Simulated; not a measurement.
C₃H₇NSi (`C=C1[SiH2]N1C`). The species carries charge 0 and has multiplicity 1.

Z-matrix (Å, degrees):
```
Si
C 1 1.811
N 1 1.703 2 46.3
H 1 1.483 2 122.9 3 -100.8
H 1 1.483 2 123.0 3 100.7
C 2 1.330 1 161.5 3 179.7
C 3 1.429 1 159.4 2 -179.1
H 6 1.085 2 121.5 1 -179.7
H 6 1.081 2 120.5 1 0.3
H 7 1.096 3 110.9 1 119.1
H 7 1.090 3 110.0 1 -1.0
H 7 1.096 3 110.9 1 -121.0
```

Problem. List the harmonic frequencies (cm⁻¹, unscaled) at PBE0-D4/def2-TZVP. (Best estimate.)

Solution. The calculation gave: 53, 138, 198, 360, 372, 545, 654, 656, 692, 712, 745, 783, 876, 989, 1083, 1130, 1184, 1367, 1429, 1460, 1475, 1498, 1738, 2231, 2240, 3015, 3067, 3135, 3155, 3256.

Problem. Is this a minimum?

Solution. Yes, all 30 modes are real.

Problem. Give the ideal-gas thermochemistry at 298.15 K and 1 bar (rigid rotor, harmonic oscillator; point group Cs, symmetry number 1).

Solution. Zero-point energy 240.7 kJ/mol; H(298) − E = 260.6 kJ/mol; entropy 336.0 J/(mol·K), of which translation 164.3, rotation 109.9, vibration 61.7; G(298) − E = 160.4 kJ/mol. Modes under 100 cm⁻¹ are hindered rotations or soft bends, so the harmonic entropy is rough.

Wall-clock times of runs on this molecule (12 atoms): PBE0-D4/def2-TZVP relaxation, 56 s; PBE0-D4/def2-TZVP vibrational analysis, 2.1 min. They ran on 4 threads (processor not recorded). The program was a development build.
